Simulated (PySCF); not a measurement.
The aim was a calculation of C3H4N2, triplet, geometry from GFN2-xTB (a higher spin typed on purpose: for a closed-shell molecule this is an excited state) with MN15/cc-pVDZ in PySCF.

Input for PySCF:
```python
from pyscf import gto, scf, dft

mol = gto.M(
    atom='''
C    -0.82603617   -0.82557958   -0.06183474
C    -0.91192132    0.54728596   -0.41268759
N     0.25758407    1.15266958    0.03912072
C     1.13878945    0.01109539    0.25858083
N     0.35478060   -1.12916931    0.39714018
H    -1.62284651   -1.54492843   -0.11309383
H    -1.72599713    1.10848503   -0.82551311
H     0.62500539    1.95091139   -0.46446289
H     2.03229382   -0.07578047   -0.35510750
''',
    basis='cc-pvdz',
    spin=2,
    verbose=4,
)

mf = dft.UKS(mol)
mf.xc = 'mn15'
mf.kernel
print('E =', mf.e_tot)
```

Output, abridged:

```
PySCF version 2.14.0

[INPUT] verbose = 4
[INPUT] num. atoms = 9
[INPUT] num. electrons = 36
[INPUT] charge = 0
[INPUT] spin (= nelec alpha-beta = 2S) = 2
[INPUT] symmetry False subgroup None
[INPUT] Mole.unit = angstrom
[INPUT] Symbol           X                Y                Z      unit          X                Y                Z       unit  Magmom
[INPUT]  1 C     -0.826036170000  -0.825579580000  -0.061834740000 AA   -1.560982130285  -1.560119300233  -0.116850723584 Bohr   0.0
[INPUT]  2 C     -0.911921320000   0.547285960000  -0.412687590000 AA   -1.723281541952   1.034220576220  -0.779866520107 Bohr   0.0
[INPUT]  3 N      0.257584070000   1.152669580000   0.039120720000 AA    0.486763346351   2.178229818317   0.073927446596 Bohr   0.0
[INPUT]  4 C      1.138789450000   0.011095390000   0.258580830000 AA    2.152000174044   0.020967248345   0.488646949763 Bohr   0.0
[INPUT]  5 N      0.354780600000  -1.129169310000   0.397140180000 AA    0.670438168309  -2.133820744164   0.750486173260 Bohr   0.0
[INPUT]  6 H     -1.622846510000  -1.544928430000  -0.113093830000 AA   -3.066735446106  -2.919491614754  -0.213716365078 Bohr   0.0
[INPUT]  7 H     -1.725997130000   1.108485030000  -0.825513110000 AA   -3.261661867485   2.094733119880  -1.559993690138 Bohr   0.0
[INPUT]  8 H      0.625005390000   1.950911390000  -0.464462890000 AA    1.181089013477   3.686688220395  -0.877707657124 Bohr   0.0
[INPUT]  9 H      2.032293820000  -0.075780470000  -0.355107500000 AA    3.840478724446  -0.143204333891  -0.671055919779 Bohr   0.0

nuclear repulsion = 160.755232690997
number of shells = 37
number of NR pGTOs = 158
number of NR cGTOs = 90
basis = cc-pvdz
ecp = {}
E = 0
```

Q: What went wrong, and how is it mended?

A: mf.kernel was named but not called. No SCF is run; the script ends without an error and prints an energy of 0. Mend: mf.kernel().
```diff
 mf.xc = 'mn15'
-mf.kernel
-print('E =', mf.e_tot)
+mf.kernel()
```
The mended run converges to -225.82076 Eh.
